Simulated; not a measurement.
Program: an electronic-structure code.

Input:

```yaml
crystal:
  periodic: [false, false, false]
  atoms:
    - { symbol: F, position_ang: [0.273501, 0.065719, -2.093583] }
    - { symbol: B, position_ang: [0.919722, 0.644674, -1.085513] }
    - { symbol: "N", position_ang: [0.50566, 0.38888, 0.229147] }
    - { symbol: Si, position_ang: [-0.839015, -0.63384, 0.715516] }
    - { symbol: H, position_ang: [1.858584, 1.385252, -1.334512] }
    - { symbol: H, position_ang: [1.050734, 0.846801, 0.967701] }
    - { symbol: H, position_ang: [-1.795175, -0.729119, -0.435219] }
    - { symbol: H, position_ang: [-0.381192, -2.01387, 1.111139] }
    - { symbol: H, position_ang: [-1.504318, -0.000898, 1.908223] }
basis:
  gaussian: { orbitals: def2-SVP }
hamiltonian:
  xc: lda
neb:
  order_check: false
  images: 3
  f_tol: 0.05
  max_iterations: 8
  initial_path: idpp
  climbing: true
  final_atoms:
    - { symbol: H, position_ang: [-1.8707498, 0.3554397, 0.58690791] }
    - { symbol: H, position_ang: [-0.5774437, -1.11563185, 2.09186534] }
    - { symbol: H, position_ang: [-1.27346561, -1.92528242, -0.10227379] }
    - { symbol: H, position_ang: [1.56596523, -0.45138218, 0.37201428] }
    - { symbol: H, position_ang: [1.88461926, 1.38151058, -1.30304201] }
    - { symbol: Si, position_ang: [-0.81802359, -0.70981449, 0.66278239] }
    - { symbol: "N", position_ang: [0.68496096, -0.05511694, 0.02706615] }
    - { symbol: B, position_ang: [0.79977991, 0.96816155, -0.92373641] }
    - { symbol: F, position_ang: [-0.30714167, 1.50571505, -1.42868486] }
```

Command:

```bash
$ dft run input.yaml --threads 1 --pin off --max-ram 2048MiB --backend cpu --events-out ev --progress --plain --runs-dir out
```

What does the program answer?

The program refused the input.

```
Error: 8 input errors — fix all and re-run
  1. invalid value for `neb.final_atoms`: atom 0 is H but atom 0 of crystal.atoms is F — the final endpoint must list the same atoms in the same order
  2. invalid value for `neb.final_atoms`: atom 1 is H but atom 1 of crystal.atoms is B — the final endpoint must list the same atoms in the same order
  3. invalid value for `neb.final_atoms`: atom 2 is H but atom 2 of crystal.atoms is N — the final endpoint must list the same atoms in the same order
  4. invalid value for `neb.final_atoms`: atom 3 is H but atom 3 of crystal.atoms is Si — the final endpoint must list the same atoms in the same order
  5. invalid value for `neb.final_atoms`: atom 5 is Si but atom 5 of crystal.atoms is H — the final endpoint must list the same atoms in the same order
  6. invalid value for `neb.final_atoms`: atom 6 is N but atom 6 of crystal.atoms is H — the final endpoint must list the same atoms in the same order
  7. invalid value for `neb.final_atoms`: atom 7 is B but atom 7 of crystal.atoms is H — the final endpoint must list the same atoms in the same order
  8. invalid value for `neb.final_atoms`: atom 8 is F but atom 8 of crystal.atoms is H — the final endpoint must list the same atoms in the same order
```

The LDA/def2-SVP path search behind this (9 atoms in its input) lasted 0.02 s of wall time on one thread of Arm Neoverse V1. The host was shared with other jobs. The program was a development build.
